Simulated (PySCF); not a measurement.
Someone meant to run CASSCF(2,4)/6-31G in PySCF on H$_{2}$BO$_{2}$, charge +1, singlet, geometry from GFN2-xTB (a state made from the parent by changing its charge).

Input for PySCF:
```python
from pyscf import gto, scf, mcscf
import numpy

mol = gto.M(
    atom='''
O     1.14716344    0.08937725   -0.41531717
B    -0.00000000    0.00000000    0.00000000
O    -1.14716344   -0.08937725    0.41531717
H     2.03631676    0.17672398   -0.75393105
H    -2.03631676   -0.17672398    0.75393105
''',
    basis='6-31g',
    charge=1,
    verbose=3,
)

mf = scf.RHF(mol)
mf.kernel()
mc = mcscf.CASSCF(mf, 2, 4)
mc.fix_spin_(ss=0.0)
mc.kernel()
occ = numpy.linalg.eigvalsh(mc.fcisolver.make_rdm1(mc.ci, mc.ncas, mc.nelecas))[::-1]
ss = mc.fcisolver.spin_square(mc.ci, mc.ncas, mc.nelecas)[0]
print('natural occupations', occ.round(4), ' <S^2>', round(ss, 4))
```

The log (banner, timings and long lists left out):

```
converged SCF energy = -175.313767198254
CASSCF energy = -175.313767198254
CASCI E = -175.313767198254  E(CI) = -6.00613050412775  S^2 = 0.0000000
natural occupations [2. 2.]  <S^2> 0.0
```

**Question.** Find the mistake and give the fix.

**Answer.** The numbers of orbitals and electrons are swapped; PySCF takes orbitals first. The run ends without an error, but with the wrong result: -175.31377 Eh against -175.32121 Eh for the correct input (4.67 kcal/mol). Mend: CASSCF(mf, 4, 2).
```diff
 mf.kernel()
-mc = mcscf.CASSCF(mf, 2, 4)
+mc = mcscf.CASSCF(mf, 4, 2)
 mc.fix_spin_(ss=0.0)
```
